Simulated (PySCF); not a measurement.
Computed IR spectrum (relative IR intensity) of a molecule C₃H₇NOSi. The structure is a stationary point at PBE-D3(BJ)/def2-SVP. One conformer was computed; it need not be the lowest. The numbers are results of PBE-D3(BJ)/def2-SVP in PySCF 2.14.0, not measurements. Frequencies are harmonic and unscaled.

```
ν (cm⁻¹)  relative intensity
--------  ------------------
151                      2.5
179                      8.5
224                      7.6
283                      6.1
376                       19
391                      2.7
400                       95
595                       19
692                       12
703                     10.0
710                      8.3
741                       50
835                       77
867                       39
902                      100
1110                      91
1169                      39
1425                     5.5
1489                      21
2084                      15
2176                      59
2911                      36
2980                      18
3035                      15
3389                      21
3495                      15
3593                      14
```

Pick the molecule that these values belong to.
(A) C/N=C(\[SiH3])C=O
(B) O[C@H]1CN=C[SiH2]1
(C) C#C[Si@H](N)OC
(D) O=CC/N=C/[SiH3]

C, C#C[Si@H](N)OC
